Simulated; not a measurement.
Values are calculated unless marked as measured or tabulated.
All-electron atom: the uranium ion U48+ in [Kr] 4d8.

Level of theory: non-relativistic Kohn-Sham, TPSS, spin-polarised, spherical densities, point nucleus; open shells are filled with parallel spins first (spin-orbit coupling, left out, can overturn this in heavy ions); meta-GGA in the generalised Kohn-Sham scheme; relativity is left out, which matters for an element this heavy (a radial shooting solver on a logarithmic mesh with Libxc functionals).

Energy parts (hartree):
total: -24106.9873
kinetic: 24104.3733
electron-nucleus: -53170.6600
Hartree: 5299.4036
exchange-correlation: -340.1042

Orbitals (lengths in bohr, moments of r in powers of bohr; r(90%) holds 90 % of the orbital's charge):
orbital	occ.	eigenvalue (hartree)	r(90%)
1s down	1	-3777.423	0.0292
1s up	1	-3777.423	0.0292
2s up	1	-724.4276	0.105
2s down	1	-724.3120	0.105
2p up	3	-703.4052	0.0935
2p down	3	-703.3194	0.0935
3s up	1	-243.0442	0.246
3s down	1	-243.0043	0.246
3p up	3	-233.1074	0.238
3p down	3	-233.0614	0.238
3d up	5	-214.8114	0.213
3d down	5	-214.7222	0.213
4s up	1	-112.1332	0.472
4s down	1	-111.9086	0.472
4p up	3	-107.5365	0.471
4p down	3	-107.3066	0.471
4d up	5	-99.29215	0.463
4d down	3	-99.05237	0.463

The highest occupied level is 4d down at -2695.4 eV. The density falls to 0.001 e/bohr^3 at r = 0.90 bohr. Summed over all electrons, <r^2> = 2.425 bohr^2, which gives a Langevin (diamagnetic) susceptibility term of -1.92 x 10^-6 cm^3/mol. The electron density at the nucleus is 5.623e+05 e/bohr^3. For comparison, the ionisation energy in NIST's Atomic Spectra Database is 2718 eV (theoretical). In exact Kohn-Sham theory the highest level is minus the ionisation energy; the functional's error, spin-orbit coupling or QED terms that a run lacks, the filling of open shells and the uncertainty of a tabulated value can all part the two. Virial ratio -V/T = 2.00011. Spin moment in Bohr magnetons: 2.

The run behind this took 0.13 s of wall time on one thread (processor not recorded).
